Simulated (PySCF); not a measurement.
**Bonding in `O[C@@H](C(F)F)[C@H](F)CF`**

Compound: C4H6F4O.
Numbering: `[OH:1][C@@H:2]([CH:3]([F:4])[F:5])[C@H:6]([F:7])[CH2:8][F:9]` (hydrogens: H10 on O1; H11 on C2; H12 on C3; H13 on C6; H14, H15 on C8)

Cartesian coordinates in Å at the GFN2-xTB level; atoms count from 1:
```
atom  x, y, z in Å
O1    -0.9597    1.8483    0.2958
C2    -0.5370    0.5179    0.2977
C3    -1.5631   -0.3607   -0.4458
F4    -1.2612   -1.6755   -0.3367
F5    -2.7838   -0.2045    0.1044
C6     0.8725    0.3849   -0.3133
F7     0.7746    0.4533   -1.6894
C8     1.6215   -0.8949    0.0585
F9     1.9348   -0.8492    1.3878
H10   -1.0088    2.1784   -0.6111
H11   -0.5013    0.2110    1.3489
H12   -1.6377   -0.1152   -1.5172
H13    1.4610    1.2576    0.0019
H14    2.5599   -0.9502   -0.5029
H15    1.0240   -1.7934   -0.1116
```

Bond orders from the PBE0/pcSseg-1 density (PySCF). Geometry: GFN2-xTB, one conformer, isolated molecule.

(1) How far do the computed orders between heavy atoms stray from the drawn ones?

(2) Give the Mayer order of every bond, beside its length.

Answers

(1) The largest departure is 0.141, at C6–F7 (drawn single, 0.859). Drawn single, order below 0.88: C6–F7 (0.859).

(2) 
```
  bond  drawn as  length (Å)  Mayer order
 O1–C2    single       1.396        0.926
 C2–C3    single       1.542        0.955
 C3–F4    single       1.353        0.936
 C3–F5    single       1.348        0.971
 C2–C6    single       1.542        0.953
 C6–F7    single       1.381        0.859
 C6–C8    single       1.529        1.000
 C8–F9    single       1.366        0.889
O1–H10    single       0.966        0.947
C2–H11    single       1.096        0.916
C3–H12    single       1.102        0.941
C6–H13    single       1.099        0.936
C8–H14    single       1.095        0.943
C8–H15    single       1.092        0.934
```

Bonds between the same two heavy elements. C–C: lowest C2–C6 and C2–C3 (0.953, 1.542 Å), highest C6–C8 (1.000, 1.529 Å). C–F: lowest C6–F7 (0.859, 1.381 Å), highest C3–F5 (0.971, 1.348 Å). Bonds named together lie within 0.004.

Problem. Sum the orders of all bonds at each heavy atom with more than one neighbour and set the sums beside the valence in the SMILES.

Solution. O1 1.873 (drawn 2), C2 3.750 (drawn 4), C3 3.803 (drawn 4), C6 3.748 (drawn 4), C8 3.766 (drawn 4). Orders between atoms that aren't bonded are not in these sums.

The Mayer order sums products of elements of PS (density times overlap matrix) between the two atoms' basis functions, so it depends on the basis set.

Time and hardware: the PBE0/pcSseg-1 NMR shielding run behind this (15 atoms in its input) took 37 s on one thread of Intel Xeon Platinum 8488C, with a peak memory of 0.88 GiB. The host was shared, so the time is rough.
